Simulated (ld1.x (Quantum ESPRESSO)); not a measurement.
## actinium (Ac), TM: configuration errors across variants

* Element: actinium (Ac)
* Generator: ld1.x (Quantum ESPRESSO) 7.5
* Type: norm-conserving Troullier–Martins (Kleinman–Bylander form)
* Functional: PBEsol
* Relativity: scalar-relativistic
* Frozen core: [Rn]
* Valence charge: 3
* Reference configuration: 6d2 7s1 7p0
* Partial waves: 7s (bound): rc 3.75 bohr; 7p (bound, empty): rc 3.25 bohr; 6d (bound): rc 3.45 bohr; 5f channel at 0.05 Ry: rc 4.00 bohr
* Local potential: all-electron potential smoothed inside 3.65 bohr (lloc = -2)
* Core correction: a·sin(br)/r model core, default radius (core density twice the valence density)

All-electron excitation energies from the reference (eV): (1) 6d1 7s2 7p0 -1.759; (2) 6d1 7s1 7p0 4.538; (3) 6d1 7s0 7p0 15.775; (4) 6d1 7s1 7p1 1.118; (5) 6d0 7s2 7p1 -0.309; (6) 6d1 7s0 7p1 8.134; (7) 6d1 7s0 7p2 4.129.

The default core radius of the base comes out at 2.78 bohr.

Tests that are not counted but printed errors over 1 eV. “local potential the d channel”: 6d1 7s1 7p0 (solver errors, printed error -2.7 eV); 6d0 7s2 7p1 (solver errors, printed error -19.0 eV).

3 further variants failed, have other tests or another functional or relativity, and are left out.

A true bound ghost makes a file unfit for plane-wave use even where its test errors are small: the radial tests pick states by their node count and pass the ghost by. Where a test does run into it, the solver fails or the error is huge.

Errors AE − PS in meV (a dash: test not solved or not reliable):

```csv
change,(1),(2),(3),(4),(5),(6),(7),bound ghosts
base,-16,-23,-129,-12,-37,+18,-14,p
wave 5f channel at 0.05 Ry: rc 4.00 bohr becomes 5f channel at 0.05 Ry: rc 6.04 bohr,-16,-23,-129,-12,-37,+18,-14,p
wave 6d (bound): rc 3.45 bohr becomes 6d (bound): rc 4.58 bohr,-13,-20,-127,-8.5,-22,+20,-11,p
local potential the d channel,-23,–,-122,+30,–,+291,+100,"p, s"
"all radii but the core radius scaled by about 0.88 (s 3.32, p 2.88, d 3.04, f 3.54 bohr); local potential all-electron potential smoothed inside 3.22 bohr (lloc = -2)",-8.9,+1.1,-128,-8.3,+4.0,-6.0,-37,p
core correction a·sin(br)/r model core inside 3.38 bohr,-6.9,-16,-133,+6.1,+35,+39,+22,p
```

Give the same row for: wave 7s (bound): rc 3.75 bohr becomes 7s (bound): rc 2.56 bohr.

-3.8, -5.2, -154, -8.1, -14, +27, -2.3; bound ghosts: s, p.

Cost: 7 timed runs behind this took 1.8 to 2.5 s of wall time each (median 1.8 s), on one thread (processor not recorded).
